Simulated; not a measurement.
Gas-phase electronic energies from the program, PBE0-D4/def2-TZVP geometries. CBS: MP2 limit from def2 TZ/QZ plus the TZ coupled-cluster correction, frozen cores. DFT in def2-TZVPP. B3LYP here is the variant with VWN-RPA as its local correlation; programs differ in this. HSE06 is defined as in plane-wave codes. Elements past krypton have def2 core potentials. For I, Sb outer-core shells are correlated without core-valence functions, which leaves a few kJ/mol of doubt a bond. Each species was taken in one conformer, which may not be the lowest.

`C[B](F)[SbH][Cl]` + `[SiH3]I` → `CB(F)I` + `[SiH3][SbH][Cl]`  (redistribution)

| level | ΔE (kJ/mol) | difference from CCSD(T)/CBS |
| --- | --- | --- |
| LDA (SPW92) | -21.4 | -9.0 |
| PBE-D4 | -20.0 | -7.6 |
| revPBE-D4 | -20.1 | -7.7 |
| BLYP-D4 | -18.1 | -5.7 |
| r2SCAN-D4 | -17.3 | -4.9 |
| B97M-V | -20.3 | -7.9 |
| PBE0-D4 | -16.8 | -4.4 |
| B3LYP-D4 | -15.6 | -3.2 |
| r2SCANh-D4 | -16.4 | -4.0 |
| BHLYP-D4 | -12.3 | 0.1 |
| CAM-B3LYP-D4 | -12.7 | -0.3 |
| ωB97X-V | -11.4 | 1.0 |
| ωB97M-V | -11.6 | 0.8 |
| B2PLYP | -14.7 | -2.3 |
| PBE-QIDH | -14.7 | -2.3 |
| PBE | -20.0 | -7.6 |
| revPBE | -19.9 | -7.5 |
| BLYP | -18.0 | -5.6 |
| r2SCAN | -17.4 | -5.0 |
| PBE0 | -16.9 | -4.5 |
| B3LYP | -15.5 | -3.1 |
| r2SCANh | -16.6 | -4.2 |
| r2SCAN0 | -15.4 | -3.0 |
| HSE06 | -17.1 | -4.7 |
| BHLYP | -11.8 | 0.6 |
| LC-ωPBE | -11.8 | 0.6 |
| RPA@PBE/def2-TZVPP | -14.4 | -2.0 |
| HF/def2-SVP | -12.0 | 0.4 |
| MP2/def2-SVP | -20.6 | -8.2 |
| CCSD(T)/def2-SVP | -20.8 | -8.4 |
| HF/def2-TZVPP | -7.9 | 4.5 |
| MP2/def2-TZVPP | -14.5 | -2.1 |
| CCSD/def2-TZVPP | -13.2 | -0.8 |
| CCSD(T)/def2-TZVPP | -14.8 | -2.4 |
| HF/def2-QZVPP | -8.1 | 4.3 |
| MP2/def2-QZVPP | -13.2 | -0.8 |
| SCS-MP2/def2-QZVPP | -11.6 | 0.8 |
| HF/CBS(def2) | -8.2 | 4.2 |
| MP2/CBS(def2) | -12.1 | 0.3 |
| CCSD/CBS(def2) | -10.8 | 1.6 |
| CCSD(T)/CBS | -12.4 | 0 |

Largest T1 diagnostic among the species: 0.013.

From PBE to PBE0 (25 % exact exchange), in def2-TZVPP and without D4, ΔE moves by +3.1 kJ/mol. Leaving LDA and LC-ωPBE aside and taking each functional with its dispersion term where it has one, the values spread over 8.9 kJ/mol, from B97M-V to ωB97X-V. At CCSD(T), def2-SVP lies −8.4 kJ/mol from the extrapolated value and def2-TZVPP −2.4 kJ/mol.

CCSD(T)/CBS has its own doubt, a few kJ/mol and more with outer-core shells, so smaller differences from it don't rank the levels.

Wall-clock times of runs on species here (5 to 9 atoms): revPBE-D4/def2-TZVPP single point (4 runs), 0.7 to 1.6 s each; BHLYP-D4/def2-TZVPP single point (4 runs), 1 to 3.9 s each; B3LYP-D4/def2-TZVPP single point (4 runs), 1.3 to 4.1 s each; B97M-V/def2-TZVPP single point (4 runs), 2.5 to 7 s each; MP2/def2-QZVPP single point (3 runs), 4.2 to 15 s each; PBE0-D4/def2-TZVP vibrational analysis (4 runs), 32 s to 2.4 min each. They ran on 2 to 4 threads of AMD EPYC 9R45 (where recorded). Some hosts were shared with other jobs. The program was a development build.
